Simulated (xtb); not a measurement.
Input for xtb:
```
$ xtb mol.xyz --gfn 2 --opt vtight --json

# file mol.xyz
4

S     -0.90170756     0.46593260     0.54278640
S      0.91577044     0.48164664    -0.49492925
H     -1.53852892    -0.50802032    -0.33040237
H      1.47738480    -0.42367649     0.26293743
```

What is the computed HOMO-LUMO gap (GFN2-xTB (xtb 6.7.1))?

3.48 eV

Give the dipole moment at the level GFN2-xTB.

1.77 D
